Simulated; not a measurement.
All-electron atom: the sulfur ion S6+ in [Ne].

All-electron calculation, scalar-relativistic Kohn-Sham, LDA (Slater exchange, Perdew-Wang correlation), spin-polarised, spherical densities, finite nucleus; Fermi nuclear charge, rms radius 3.2611 fm. Program: a radial shooting solver on a logarithmic mesh with Libxc functionals.

Energy parts (hartree):
| part | energy |
|---|---|
| total | -387.66211 |
| kinetic | 389.00268 |
| electron-nucleus | -885.76123 |
| Hartree | 130.82306 |
| exchange-correlation | -21.72662 |

Orbitals (lengths in bohr, moments of r in powers of bohr; r(90%) holds 90 % of the orbital's charge):
\begin{tabular}{lrrrrrr}
orbital & occ. & eigenvalue (hartree) & r(90%) & <r> & <r^2> & <1/r> \\ \hline
1s & 2 & -92.01954 & 0.173 & 0.09712 & 0.01269 & 15.62 \\
2s & 2 & -11.45945 & 0.744 & 0.4757 & 0.2686 & 3.084 \\
2p & 6 & -9.48402 & 0.724 & 0.4358 & 0.2362 & 2.992 \\
\end{tabular}

The highest occupied level is 2p at -258.07 eV. The density falls to 0.001 e/bohr^3 at r = 1.52 bohr. For comparison, the ionisation energy in NIST's Atomic Spectra Database is 280.95 eV (measured). In exact Kohn-Sham theory the highest level is minus the ionisation energy, but local and semilocal functionals leave it too shallow, through self-interaction and a potential that decays too fast; potentials with the right tail come closer. Summed over all electrons, <r^2> = 1.980 bohr^2, which gives a Langevin (diamagnetic) susceptibility term of -1.57 x 10^-6 cm^3/mol.

Time and hardware: the calculation behind this took 0.06 s of wall time on one thread (processor not recorded).
